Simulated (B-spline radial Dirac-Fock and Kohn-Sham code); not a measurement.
# Characteristic X-ray lines: Bk⁵³⁺

System: berkelium as Bk⁵³⁺, configuration [Kr] 4d8.

The computed values come from a B-spline atomic structure program: ΔSCF Dirac-Fock with Breit, self-energy and vacuum polarisation, finite nucleus, configuration average. A line energy is the difference of two single-hole energies; the list is a selection of electric-dipole transitions between resolved j subshells. Electron correlation is not included.

| line | energy (eV) | wavelength (Å) |
| --- | --- | --- |
| K-N3 | 130730.9 | 0.094839 |
| K-N2 | 130350.1 | 0.095116 |
| K-M3 | 126654.7 | 0.097892 |
| K-M2 | 125465.3 | 0.098819 |
| K-L3 | 112119.3 | 0.11058 |
| K-L2 | 107182.0 | 0.11568 |
| L1-N3 | 24443.7 | 0.50722 |
| L1-N2 | 24062.9 | 0.51525 |
| L2-N1 | 22983.1 | 0.53946 |
| L1-M3 | 20367.5 | 0.60874 |
| L1-M2 | 19178.1 | 0.64649 |
| L3-N1 | 18045.8 | 0.68705 |
| L2-M1 | 17884.3 | 0.69326 |
| L3-M1 | 12947.0 | 0.95763 |
